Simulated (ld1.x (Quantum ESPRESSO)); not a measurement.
**Building the PAW potential for Sn (Z = 50) (PBE, scalar-relativistic).**

Sn (Z = 50), PAW, made with ld1.x (Quantum ESPRESSO) 7.5 (PBE, scalar-relativistic). Core [Ar] 3d10, reference 4s2 4p6 4d10 5s2 5p2. Waves: 4s (bound): rcut 1.50, rcutus 1.60 bohr; 5s (bound): rcut 1.50, rcutus 1.60 bohr; 4p (bound): rcut 1.15, rcutus 1.30 bohr; 5p (bound): rcut 1.15, rcutus 1.30 bohr; 4d (bound): rcut 1.35, rcutus 1.75 bohr; 4d channel at 3.25 Ry: rcut 1.35, rcutus 1.75 bohr. Local part: all-electron potential smoothed inside 1.60 bohr (lloc = -1). Core correction: a·sin(br)/r model core inside 1.30 bohr. Augmentation charge: PSQ, inside the norm-conserving radii.

All-electron outer shells of the reference configuration (PBE, scalar-relativistic, ld1.x):

| shell | level (eV) | outermost node (bohr) | outermost maximum (bohr) |
| --- | --- | --- | --- |
| 3p | -698.81 | 0.14 | 0.30 |
| 3d | -473.43 | – | 0.25 |
| 4s | -133.93 | 0.40 | 0.74 |
| 4p | -89.70 | 0.41 | 0.79 |
| 4d | -25.84 | 0.39 | 0.88 |
| 5s | -10.55 | 0.98 | 2.01 |
| 5p | -3.69 | 1.09 | 2.55 |

What the tests gave:

```json
{
 "Largest excitation error": "-75 meV (all-electron minus pseudo) for 4s2 4p5 4d10 5s2 5p2, out of 7 test configurations",
 "Lowest eigenvalue of the overlap operator": "-0.00 (s channel); it is negative, so in a basis up to 400 Ry S is not positive definite and the file is unfit for use",
 "Density cutoff estimated by the generator": "331 Ry"
}
```

The ghost test of this file was not conclusive. Its overlap operator is not positive definite in a basis up to 400 Ry (lowest eigenvalue s -0.0026), so the file is unfit for use: the generalised eigenproblem breaks down once the basis is large enough, and its test numbers describe a broken file.

Generation and tests took about 3.9 s on one core of a shared server CPU.
